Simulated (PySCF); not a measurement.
The vertical singlet excitations below were computed for one of the candidates. The calculation used PySCF 2.14.0, density-fitted response routines, TDDFT B3LYP/def2-SVPD, vertical, gas phase, core orbitals frozen in the response. Geometries: GFN2-xTB, one conformer each.

```tsv
state	E (eV)	λ (nm)	f
S1	7.84	158.2	0.0030
S2	8.18	151.6	0.0040
S3	8.36	148.4	0.0097
S4	8.66	143.2	0.023
S5	8.67	143.1	0.0091
S6	8.72	142.2	0.015
S7	8.83	140.4	0.023
S8	8.95	138.6	0.012
```

Triplets computed (Tamm–Dancoff): 7.67, 8.03, 8.24 eV.

Question: Which candidate is it?
A. `C1C[C@H](C[C@H](F)C1)F`
B. `C(/F)(=C(/F)CCC)C`
C. `O=C(O)[C@@H]([SiH3])/C(F)=C\F`
D. `C#Cc1ccncc1`

Answer: A. Its S1, at 7.84 eV, is the highest among the candidates; the nearest of the others has S1 at 5.95 eV. S1 is HOMO→LUMO (99%). Löwdin shares by element: HOMO carbon 35% or more, fluorine 12% or more (atoms not listed hold the other 53%); LUMO carbon 22% or more, hydrogen 19% or more (atoms not listed hold the other 59%). At the same level the other candidates give, for their lowest levels:
- `CCC/C(F)=C(\C)F`: 5.95 eV (f 0.004); 6.50 eV (f 0.034); 6.79 eV (f 0.024); 7.03 eV (f 0.044); 7.18 eV (f 0.321); T1 4.40 eV; HOMO -6.68, LUMO 0.14 eV
- `O=C(O)[C@@H]([SiH3])/C(F)=C\F`: 5.45 eV (f 0.006); 6.16 eV (f 0.005); 6.28 eV (f 0.001); 6.47 eV (f 0.018); 6.59 eV (f 0.129); T1 4.23 eV; HOMO -7.20, LUMO -0.66 eV
- `C#Cc1ccncc1`: 4.35 eV (f 0.002); 5.04 eV (f 0.000); 5.11 eV (f 0.025); 5.16 eV (f 0.000); 5.28 eV (f 0.269); T1 3.71 eV; HOMO -7.32, LUMO -1.80 eV

Run times: 4 timed runs behind this (TDDFT B3LYP/def2-SVPD; inputs of 13 to 18 atoms) took 39 s to 1.7 min of wall time each, on one thread of Arm Neoverse N1 (where recorded). Some hosts were shared with other jobs, which can slow a run.
